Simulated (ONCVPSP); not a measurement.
# neptunium: one change to an ONCV potential, before and after

```
Element                 : Np (Z = 93)
Generator               : ONCVPSP 4.0.1
Type                    : optimised norm-conserving Vanderbilt (ONCV)
Functional              : PBE
Relativity              : scalar-relativistic
Frozen core             : [Xe] 4f14 5d10
Valence charge          : 15
Reference configuration : 5f4 6s2 6p6 6d1 7s1 (charge +1)
Partial waves           : 6s+7s: rc 2.75 bohr, ncon 3, nbas 8, qcut 5.3 1/bohr, 2 projectors; 6p: rc 2.15 bohr, ncon 4, nbas 7, qcut 5.9 1/bohr, 2 projectors, debl 1.3 Ha; 6d: rc 3.60 bohr, ncon 4, nbas 8, qcut 4.7 1/bohr, 2 projectors, debl 0.4 Ha; 5f: rc 1.20 bohr, ncon 3, nbas 6, qcut 8.2 1/bohr, 2 projectors, debl 1.1 Ha
Local potential         : polynomial inside 0.75 bohr (lpopt 2, dvloc0 0 Ha)
Core correction         : Teter function fitted to the true core (icmod 2), fcfact 0.4
```

Change: d: debl 3.5.

Cutoffs: the cutoffs (Ha) at which the residual kinetic energy of the hardest occupied pseudo-wave falls to 1 and 0.1 mHa per electron; they do not see the model core or the augmentation charge, which bear on the density cutoff. Errors are all-electron minus pseudo energies relative to the spin-unpolarised reference configuration.

What does the change do?

The bound ghosts move from d, p, s to p, s; the lowest positive-energy flag moves from none to d at 1.9 eV; of the 4 tests that both files solve, the error grows in 1 and shrinks in 0 by more than 15 % and 0.3 meV (median size 5.4 → 5.3 meV); the range in which the d phases agree narrows (upper end 2.6 → 0.5).

| quantity | base | changed |
| --- | --- | --- |
| bound ghosts | s, p, d | s, p |
| GHOST(+) flags under 300 eV | none | d at 1.9 eV |
| error for 5f4 6s2 6p6 6d1 7s2, meV [ΔE -6.82 eV] | +3.2 | +3.2 |
| error for 5f4 6s2 6p6 6d1 7s0, meV [ΔE 12.25 eV] | -7.6 | -7.4 |
| error for 5f4 6s2 6p6 6d0 7s0, meV [ΔE 30.60 eV] | -15 | -15 |
| error for 5f4 6s2 6p6 6d1.5 7s1.5, meV [ΔE -5.78 eV] | +2.5 | +2.9 |
| s: phases at 2.79 bohr within 0.05 rad from the reference energy up to (Ha; the scan ends near 5) | 1.9 | 1.9 |
| p: phases at 2.19 bohr within 0.05 rad from the reference energy up to (Ha; the scan ends near 5) | to the end of the scan | to the end of the scan |
| d: phases at 3.66 bohr within 0.05 rad from the reference energy up to (Ha; the scan ends near 5) | 2.6 | 0.5 |
| f: phases at 1.22 bohr within 0.05 rad from the reference energy up to (Ha; the scan ends near 5) | to the end of the scan | to the end of the scan |
| rms error of d²Exc/dni dnj with the model core, mHa | 1.40 | 1.40 |

 A true bound ghost makes a file unfit for plane-wave use even where its test errors are small: the radial tests pick states by their node count and pass the ghost by.

The phases are scanned on a grid, which can step over a narrow ghost, so a range of agreement may be shorter than given.

Run times: of two timed runs behind this, the shorter took 7.6 s of wall time and the longer 7.8 s, on one thread (processor not recorded).
